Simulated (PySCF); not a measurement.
PySCF input file for CH3Si, SMILES [CH]=[SiH2], multiplicity 2, PBE0/def2-TZVPD. Geometry optimised at PBE0-D3(BJ)/def2-TZVP. The isomer is the one that the SMILES or the coordinates give; other isomers of the formula were not compared.

```python
import numpy as np
from pyscf import gto, scf, dft, lo
from pyscf.data import radii
from pyscf.prop.polarizability import uks as pol

mol = gto.M(
    atom='''
    C    -0.00000000    0.00000000   -1.18282522
    Si    0.00000000   -0.00000000    0.48522713
    H     0.00000000   -0.00000001   -2.25556048
    H     0.00000000   -1.24707224    1.27966599
    H     0.00000000    1.24707224    1.27966598
    ''',
    basis='def2-TZVPD',
    charge=0,
    spin=1,
    max_memory=1600,
    verbose=4,
)
mf = dft.UKS(mol, xc='pbe0').density_fit(auxbasis='def2-universal-jkfit')
mf.grids.level = 3
mf.conv_tol = 1e-10
mf.max_cycle = 100
mf.kernel()
fine, coarse = mf.grids, dft.Grids(mol).set(level=1).build(with_non0tab=True)
for _ in range(3):  # follow internal instabilities
    mf.grids = coarse
    mo, _, stable, _ = mf.stability(return_status=True, nroots=4)
    mf.grids = fine
    if stable:
        break
    mf.kernel(mf.make_rdm1(mo, mf.mo_occ))
mf.analyze()

# [left out here: the lines that compute and print the populations, bond orders and multipoles]
```

Program output:

```
[...]
MO #82  energy= 2.11750060615305   | 2.13805267751014   occ= 0 | 0
MO #83  energy= 2.2084615964401    | 2.20924226880739   occ= 0 | 0
MO #84  energy= 2.33654436176506   | 2.34781403873685   occ= 0 | 0
MO #85  energy= 2.48420993717329   | 2.49212395913752   occ= 0 | 0
MO #86  energy= 2.49128774764736   | 2.50010616104171   occ= 0 | 0
MO #87  energy= 2.69857051776114   | 2.70905220867005   occ= 0 | 0
MO #88  energy= 2.69990942560664   | 2.76264784730699   occ= 0 | 0
MO #89  energy= 2.70092127374393   | 2.76910187111891   occ= 0 | 0
MO #90  energy= 2.84813803799128   | 2.86028561899131   occ= 0 | 0
MO #91  energy= 2.85335539965974   | 2.88961332541236   occ= 0 | 0
MO #92  energy= 2.93381503024808   | 2.96302299432606   occ= 0 | 0
MO #93  energy= 3.00900344467358   | 3.01952363885512   occ= 0 | 0
MO #94  energy= 3.08457643075007   | 3.11557960361302   occ= 0 | 0
MO #95  energy= 3.11770816513691   | 3.13358721969781   occ= 0 | 0
MO #96  energy= 3.14407619304513   | 3.21761984173094   occ= 0 | 0
MO #97  energy= 3.18242797866971   | 3.24634597835709   occ= 0 | 0
MO #98  energy= 3.18738667234383   | 3.24827306497142   occ= 0 | 0
MO #99  energy= 3.47077855219936   | 3.48270408977189   occ= 0 | 0
MO #100 energy= 3.52040084719822   | 3.56539822677978   occ= 0 | 0
MO #101 energy= 3.67493859826389   | 3.69660411517942   occ= 0 | 0
MO #102 energy= 4.76389271646289   | 4.78260282068667   occ= 0 | 0
MO #103 energy= 6.18282868057845   | 6.1771194552677    occ= 0 | 0
MO #104 energy= 6.36222612863596   | 6.36203717683686   occ= 0 | 0
MO #105 energy= 6.73198642528143   | 6.73224192568325   occ= 0 | 0
MO #106 energy= 11.3027744793595   | 11.3013733821541   occ= 0 | 0
MO #107 energy= 22.2656371252628   | 22.283311812979    occ= 0 | 0

To work with the spin densities directly, `use mulliken_meta_spin()` only printing them here.

 ** Mulliken spin pop alpha/beta on meta-lowdin orthogonal AOs **
 ** Mulliken Spin Density (per AO)  **
spin_pop of  0 C 1s       -0.00001
spin_pop of  0 C 2s        0.04784
spin_pop of  0 C 3s       -0.00032
spin_pop of  0 C 4s        0.00008
spin_pop of  0 C 5s        0.00001
spin_pop of  0 C 6s        0.00001
spin_pop of  0 C 2px       0.16683
spin_pop of  0 C 2py       0.88243
spin_pop of  0 C 2pz       0.01877
spin_pop of  0 C 3px       0.00075
spin_pop of  0 C 3py       0.00409
spin_pop of  0 C 3pz      -0.00018
spin_pop of  0 C 4px      -0.00001
spin_pop of  0 C 4py       0.00005
spin_pop of  0 C 4pz       0.00011
spin_pop of  0 C 3dxy     -0.00000
spin_pop of  0 C 3dyz      0.00033
spin_pop of  0 C 3dz^2    -0.00134
spin_pop of  0 C 3dxz      0.00005
spin_pop of  0 C 3dx2-y2   -0.00008
spin_pop of  0 C 4dxy     -0.00000
spin_pop of  0 C 4dyz     -0.00003
spin_pop of  0 C 4dz^2    -0.00002
spin_pop of  0 C 4dxz     -0.00001
spin_pop of  0 C 4dx2-y2   -0.00000
spin_pop of  0 C 5dxy     -0.00000
spin_pop of  0 C 5dyz      0.00060
spin_pop of  0 C 5dz^2     0.00000
spin_pop of  0 C 5dxz      0.00016
spin_pop of  0 C 5dx2-y2    0.00000
spin_pop of  0 C 4f-3      0.00002
spin_pop of  0 C 4f-2     -0.00000
spin_pop of  0 C 4f-1      0.00047
spin_pop of  0 C 4f+0     -0.00039
spin_pop of  0 C 4f+1      0.00001
spin_pop of  0 C 4f+2      0.00000
spin_pop of  0 C 4f+3      0.00001
spin_pop of  1 Si 1s        0.00000
spin_pop of  1 Si 2s       -0.00000
spin_pop of  1 Si 3s       -0.02374
spin_pop of  1 Si 4s        0.00004
spin_pop of  1 Si 5s       -0.00001
spin_pop of  1 Si 6s        0.00001
spin_pop of  1 Si 2px      -0.00000
spin_pop of  1 Si 2py      -0.00000
spin_pop of  1 Si 2pz      -0.00000
spin_pop of  1 Si 3px      -0.16949
spin_pop of  1 Si 3py       0.00852
spin_pop of  1 Si 3pz      -0.01871
spin_pop of  1 Si 4px      -0.00003
spin_pop of  1 Si 4py       0.00057
spin_pop of  1 Si 4pz      -0.00049
spin_pop of  1 Si 5px       0.00002
spin_pop of  1 Si 5py       0.00012
spin_pop of  1 Si 5pz      -0.00017
spin_pop of  1 Si 6px       0.00000
spin_pop of  1 Si 6py       0.00000
spin_pop of  1 Si 6pz       0.00000
spin_pop of  1 Si 3dxy     -0.00000
spin_pop of  1 Si 3dyz      0.00804
spin_pop of  1 Si 3dz^2    -0.00005
spin_pop of  1 Si 3dxz      0.00143
spin_pop of  1 Si 3dx2-y2    0.00021
spin_pop of  1 Si 4dxy     -0.00000
spin_pop of  1 Si 4dyz      0.00009
spin_pop of  1 Si 4dz^2    -0.00012
spin_pop of  1 Si 4dxz     -0.00000
spin_pop of  1 Si 4dx2-y2    0.00006
spin_pop of  1 Si 5dxy     -0.00000
spin_pop of  1 Si 5dyz      0.00160
spin_pop of  1 Si 5dz^2    -0.00005
spin_pop of  1 Si 5dxz      0.00005
spin_pop of  1 Si 5dx2-y2    0.00000
spin_pop of  1 Si 4f-3      0.00043
spin_pop of  1 Si 4f-2      0.00000
spin_pop of  1 Si 4f-1      0.00015
spin_pop of  1 Si 4f+0     -0.00009
spin_pop of  1 Si 4f+1      0.00002
spin_pop of  1 Si 4f+2     -0.00004
spin_pop of  1 Si 4f+3      0.00004
spin_pop of  2 H 1s       -0.03342
spin_pop of  2 H 2s       -0.00037
spin_pop of  2 H 3s        0.00011
spin_pop of  2 H 2px       0.00010
spin_pop of  2 H 2py       0.00094
spin_pop of  2 H 2pz      -0.00011
spin_pop of  2 H 3px       0.00004
spin_pop of  2 H 3py       0.00052
spin_pop of  2 H 3pz      -0.00010
spin_pop of  3 H 1s        0.05002
spin_pop of  3 H 2s        0.00015
spin_pop of  3 H 3s        0.00079
spin_pop of  3 H 2px       0.00000
spin_pop of  3 H 2py       0.00044
spin_pop of  3 H 2pz      -0.00011
spin_pop of  3 H 3px       0.00002
spin_pop of  3 H 3py       0.00022
spin_pop of  3 H 3pz       0.00031
spin_pop of  4 H 1s        0.05002
spin_pop of  4 H 2s        0.00015
spin_pop of  4 H 3s        0.00079
spin_pop of  4 H 2px       0.00000
spin_pop of  4 H 2py       0.00044
spin_pop of  4 H 2pz      -0.00011
spin_pop of  4 H 3px       0.00002
spin_pop of  4 H 3py       0.00022
spin_pop of  4 H 3pz       0.00031
 ** Mulliken Spin Density (per atom)  **
spin density of  0 C =      1.12023
spin density of  1 Si =     -0.19162
spin density of  2 H =     -0.03230
spin density of  3 H =      0.05184
spin density of  4 H =      0.05184
 ** Mulliken pop alpha/beta on meta-lowdin orthogonal AOs **
 ** Mulliken pop       alpha | beta **
pop of  0 C 1s        0.99995 | 0.99996
pop of  0 C 2s        0.62288 | 0.57503
pop of  0 C 3s        0.00112 | 0.00144
pop of  0 C 4s        0.00058 | 0.00051
pop of  0 C 5s        0.00005 | 0.00004
pop of  0 C 6s        0.00015 | 0.00013
pop of  0 C 2px       0.64406 | 0.47724
pop of  0 C 2py       0.89263 | 0.01021
pop of  0 C 2pz       0.61228 | 0.59351
pop of  0 C 3px       0.00213 | 0.00138
pop of  0 C 3py       0.00517 | 0.00108
pop of  0 C 3pz       0.00120 | 0.00139
pop of  0 C 4px       0.00000 | 0.00001
pop of  0 C 4py       0.00011 | 0.00005
pop of  0 C 4pz       0.00042 | 0.00031
pop of  0 C 3dxy      0.00000 | 0.00000
pop of  0 C 3dyz      0.00047 | 0.00014
pop of  0 C 3dz^2     0.00165 | 0.00299
pop of  0 C 3dxz      0.00048 | 0.00044
pop of  0 C 3dx2-y2    0.00017 | 0.00024
pop of  0 C 4dxy      0.00000 | 0.00000
pop of  0 C 4dyz      0.00023 | 0.00027
pop of  0 C 4dz^2     0.00022 | 0.00023
pop of  0 C 4dxz      0.00002 | 0.00003
pop of  0 C 4dx2-y2    0.00001 | 0.00001
pop of  0 C 5dxy     -0.00000 | 0.00000
pop of  0 C 5dyz      0.00067 | 0.00007
pop of  0 C 5dz^2     0.00018 | 0.00018
pop of  0 C 5dxz      0.00048 | 0.00032
pop of  0 C 5dx2-y2    0.00000 | 0.00000
pop of  0 C 4f-3      0.00002 | 0.00000
pop of  0 C 4f-2      0.00000 | 0.00000
pop of  0 C 4f-1      0.00047 | 0.00000
pop of  0 C 4f+0      0.00101 | 0.00141
pop of  0 C 4f+1      0.00040 | 0.00039
pop of  0 C 4f+2      0.00002 | 0.00001
pop of  0 C 4f+3      0.00002 | 0.00001
pop of  1 Si 1s        0.99999 | 0.99999
pop of  1 Si 2s        0.99985 | 0.99985
pop of  1 Si 3s        0.50205 | 0.52579
pop of  1 Si 4s        0.00250 | 0.00247
pop of  1 Si 5s        0.00026 | 0.00027
pop of  1 Si 6s        0.00010 | 0.00010
pop of  1 Si 2px       0.99993 | 0.99994
pop of  1 Si 2py       0.99994 | 0.99994
pop of  1 Si 2pz       0.99994 | 0.99994
pop of  1 Si 3px       0.34579 | 0.51528
pop of  1 Si 3py       0.43598 | 0.42747
pop of  1 Si 3pz       0.36716 | 0.38587
pop of  1 Si 4px       0.00003 | 0.00005
pop of  1 Si 4py       0.00522 | 0.00466
pop of  1 Si 4pz       0.00410 | 0.00458
pop of  1 Si 5px       0.00011 | 0.00009
pop of  1 Si 5py       0.00022 | 0.00010
pop of  1 Si 5pz       0.00081 | 0.00098
pop of  1 Si 6px       0.00001 | 0.00001
pop of  1 Si 6py       0.00002 | 0.00001
pop of  1 Si 6pz       0.00009 | 0.00009
pop of  1 Si 3dxy      0.00000 | 0.00000
pop of  1 Si 3dyz      0.01118 | 0.00313
pop of  1 Si 3dz^2     0.00154 | 0.00159
pop of  1 Si 3dxz      0.00525 | 0.00383
pop of  1 Si 3dx2-y2    0.00171 | 0.00150
pop of  1 Si 4dxy     -0.00000 | 0.00000
pop of  1 Si 4dyz      0.00103 | 0.00094
pop of  1 Si 4dz^2     0.00034 | 0.00046
pop of  1 Si 4dxz      0.00000 | 0.00001
pop of  1 Si 4dx2-y2    0.00040 | 0.00035
pop of  1 Si 5dxy      0.00000 | 0.00000
pop of  1 Si 5dyz      0.00177 | 0.00018
pop of  1 Si 5dz^2     0.00040 | 0.00045
pop of  1 Si 5dxz      0.00031 | 0.00026
pop of  1 Si 5dx2-y2    0.00002 | 0.00002
pop of  1 Si 4f-3      0.00043 | 0.00000
pop of  1 Si 4f-2      0.00000 | -0.00000
pop of  1 Si 4f-1      0.00027 | 0.00012
pop of  1 Si 4f+0      0.00017 | 0.00027
pop of  1 Si 4f+1      0.00004 | 0.00002
pop of  1 Si 4f+2      0.00023 | 0.00027
pop of  1 Si 4f+3      0.00008 | 0.00004
pop of  2 H 1s        0.39536 | 0.42878
pop of  2 H 2s        0.00265 | 0.00302
pop of  2 H 3s        0.00159 | 0.00148
pop of  2 H 2px       0.00049 | 0.00039
pop of  2 H 2py       0.00095 | 0.00002
pop of  2 H 2pz       0.00052 | 0.00062
pop of  2 H 3px       0.00026 | 0.00022
pop of  2 H 3py       0.00066 | 0.00014
pop of  2 H 3pz       0.00021 | 0.00031
pop of  3 H 1s        0.55262 | 0.50260
pop of  3 H 2s        0.00220 | 0.00205
pop of  3 H 3s        0.00090 | 0.00012
pop of  3 H 2px       0.00001 | 0.00000
pop of  3 H 2py       0.00182 | 0.00138
pop of  3 H 2pz       0.00059 | 0.00070
pop of  3 H 3px       0.00004 | 0.00002
pop of  3 H 3py       0.00042 | 0.00021
pop of  3 H 3pz       0.00078 | 0.00047
pop of  4 H 1s        0.55262 | 0.50260
pop of  4 H 2s        0.00220 | 0.00205
pop of  4 H 3s        0.00090 | 0.00012
pop of  4 H 2px       0.00001 | 0.00000
pop of  4 H 2py       0.00182 | 0.00138
pop of  4 H 2pz       0.00059 | 0.00070
pop of  4 H 3px       0.00004 | 0.00002
pop of  4 H 3py       0.00042 | 0.00021
pop of  4 H 3pz       0.00078 | 0.00047
In total            12.00000 | 11.00000
 [note: PySCF takes these on meta-Lowdin orbitals]
 ** Mulliken atomic charges   ( Nelec_alpha | Nelec_beta ) **
charge of  0C =     -0.45827  (     3.78925      2.66902 )
charge of  1Si =      0.42981  (     6.68929      6.88090 )
charge of  2H =      0.16236  (     0.40267      0.43497 )
charge of  3H =     -0.06695  (     0.55940      0.50755 )
charge of  4H =     -0.06695  (     0.55940      0.50755 )
Dipole moment(X, Y, Z, Debye): -0.00000, -0.00000,  0.75687
Mulliken charges [-0.2823 -0.07    0.3185  0.0169  0.0169] spin [ 1.0739 -0.1116 -0.031   0.0343  0.0343]
lowdin charges [-0.2484  0.5442 -0.0831 -0.1064 -0.1064] spin [0.8261 0.1018 0.049  0.0115 0.0115]
meta_lowdin charges [-0.4583  0.4298  0.1624 -0.0669 -0.0669] spin [ 1.1202 -0.1916 -0.0323  0.0518  0.0518]
bond order C1-Si2: Mayer 2.257, Wiberg (Lowdin) 2.265
bond order C1-H3: Mayer 0.750, Wiberg (Lowdin) 1.189
bond order Si2-H3: Mayer -0.046, Wiberg (Lowdin) 0.269
bond order C1-H4: Mayer 0.051, Wiberg (Lowdin) 0.259
bond order Si2-H4: Mayer 0.913, Wiberg (Lowdin) 0.945
bond order C1-H5: Mayer 0.051, Wiberg (Lowdin) 0.259
bond order Si2-H5: Mayer 0.913, Wiberg (Lowdin) 0.945
bond order H4-H5: Mayer 0.024, Wiberg (Lowdin) 0.133
dipole / D [-0.     -0.      0.7569] traceless quadrupole (Buckingham) / D A [[-2.3405 -0.     -0.    ]
 [-0.     -1.1275  0.    ]
 [-0.      0.      3.468 ]]
ESP charges [-0.5215  0.205   0.2741  0.0212  0.0212]
Isotropic polarizability 45.6100775342
Polarizability anisotropy 19.5369182546
```

The run converged.
